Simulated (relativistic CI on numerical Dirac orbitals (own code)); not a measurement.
## Sensitivity of the levels of Hs50+ to α and to the nuclear radius

These numbers are calculated, not measured: Dirac-Coulomb-Breit CI, separate exchange-only KLI orbitals for each configuration, derivatives by finite differences, unscaled Slater integrals, QED left out (own radial code, finite nucleus).

CI space (outside the closed core [Ar] 3d10 4s2): 4p6.4d10.4f12, 4p6.4d9.4f13, 4p6.4d10.4f11.5s, 4p6.4d8.4f14, 4p6.4d10.4f10.5s2, 4p5.4d10.4f13, 4p6.4d10.4f11.5p, 4p6.4d10.4f11.5d. Levels of other configurations are missing.

With x = (α/α₀)² − 1 an excitation energy changes as ω = ω₀ + qx; K = 2q/ω₀ is the relative enhancement. Terms are leading LS components, so labels can repeat. The field-shift factor is F = δν/δ⟨r²⟩ for the transition from the lowest level.

Lowest level 4p6.4d10.4f12 3H_6.

```csv
Level,ω₀ (cm⁻¹),q (cm⁻¹),F (GHz/fm²)
4p6.4d10.4f12 3F_4,15684,-761.9,0.559
4p6.4d10.4f12 1D_2,78873,3300,5.22
4p6.4d10.4f12 3P_0,181613,11060,13.8
4p6.4d10.4f12 3H_5,242119,229600,71
4p6.4d10.4f12 1G_4,262640,230600,72.3
4p6.4d10.4f12 3F_3,268423,231900,72.8
4p6.4d10.4f12 3P_2,324174,233100,76.6
4p6.4d10.4f12 1I_6,336864,222500,75.3
4p6.4d10.4f12 3P_1,362102,234400,78.9
4p6.4d10.4f12 3H_4,502279,461100,144
4p6.4d10.4f12 1D_2,556219,459500,146
4p6.4d10.4f12 1S_0,687501,456500,154
4p6.4d10.4f11.5s 5I°_8,3221659,-4.267e+06,24400
```

At this charge energies of transitions that change n are usually good to better than 1 %, and those within a shell (Δn = 0) to a few per cent.

Question: Which transition from the lowest level has the largest |K|?

Answer: 4p6.4d10.4f11.5s 5I°_8 at 3221659 cm⁻¹, K = -2.65.
